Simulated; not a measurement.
Coupled-cluster diagnostics for Ge2C2⁺.

Geometry of the doublet (r2SCAN-D4/def2-SVP):

```xyz
4

Ge   -0.927   -0.066   -1.705
Ge    0.927    0.065    1.705
C     0.550    0.328   -0.184
C    -0.549   -0.328    0.184
```

Correlated methods freeze 20 core orbitals; core or outer-core shells of Ge are correlated, in sets that lack core-valence functions. Another isomer (doublet) lies 0.88 eV lower at PBE0-D4/def2-TZVP; other spin states weren't run for this one.

**Question.** Estimate the CCSD(T) correlation energy, the shares of MP2 and (T), T1 and the reference's ⟨S²⟩ for: charge 1, doublet, own geometry in def2-SVP; and the rough time on 4 threads of Arm Neoverse V1 on a shared host.

**Answer.** 
```csv
state,basis,correlation (eV),MP2 share (%),(T) share (%),T1,⟨S²⟩ (pure),wall time
"charge 1, doublet, own geometry",def2-SVP,-17.951,94.9,4.7,0.018,0.77 (0.75),13 s
```
Customary marks for T1 are 0.02 (closed shells), 0.045 (open shells) and about 0.05 (3d metals). T1 stays under 0.02 throughout.
